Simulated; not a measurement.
`BC=C=O` + NH₃ → `NC=C=O` + BH₃ at 700 K and 1 bar (substitution at a C–B bond).

Computed with an electronic-structure code on PBE0-D4/def2-TZVP structures; ΔE is electronic, products minus reactants. CCSD(T)/CBS adds triple-zeta CCSD(T) − MP2 to the extrapolated MP2 energy (def2 sets, frozen cores). This one scheme is used for every species. Each species was taken in one conformer, which may not be the lowest.

| species | CCSD(T)/CBS energy (Eh) | H − E (kJ/mol) | S (J/(mol·K)) |
| --- | --- | --- | --- |
| `BC=C=O` | -177.84089 | 168.7 | 353.6 |
| NH₃ | -56.50880 | 116.9 | 226.5 |
| `NC=C=O` | -207.72389 | 182.5 | 357.4 |
| BH₃ | -26.55200 | 96.5 | 225.0 |

H − E and S are ideal-gas, rigid-rotor, harmonic terms from PBE0-D4/def2-TZVP, for one conformer and one mirror image of each species. 1 Eh = 2625.50 kJ/mol, R = 8.31446 J/(mol·K).

**Question.** By hand: ΔE, ΔH, ΔS and ΔG.

**Answer.** ΔE = (-207.72389) + (-26.55200) − (-177.84089) − (-56.50880) = 0.07380 Eh = 193.8 kJ/mol. Δ(H − E) = 182.5 + 96.5 − 168.7 − 116.9 = -6.6, so ΔH = 187.2 kJ/mol. ΔS = 357.4 + 225.0 − 353.6 − 226.5 = 2.3 J/(mol·K). ΔG = 187.2 − 700 × (2.3)/1000 = 185.6 kJ/mol.

**Question.** By hand: the equilibrium constant, and the temperature at which ΔG would vanish if ΔH and ΔS stayed fixed.

**Answer.** log₁₀ K = −ΔG/(RT ln 10) = -13.8. ΔG = 0 at ΔH/ΔS = 81391 K, far beyond where these terms or the molecules hold.

The number of gas molecules stays the same, so ΔS is small and ΔH decides. A doubt of 5 kJ/mol in ΔE shifts log₁₀ K by 0.4 here. Other conformers and mirror images would add mixing entropy, several J/(mol·K) or more a flexible species. These are equilibria of isolated gas molecules and say nothing of rates. Largest T1 diagnostic: 0.017 (customary marks: 0.02 for closed shells, 0.045 for open ones).

Wall-clock times of runs on species here (4 to 7 atoms): PBE0-D4/def2-TZVP relaxation (4 runs), 2 to 15 s each; PBE0-D4/def2-TZVP vibrational analysis (4 runs), 3.5 to 47 s each. They ran on 2 threads of AMD EPYC 7R13 or Arm Neoverse V2 (where recorded). Some hosts were shared, and the program was a development build.
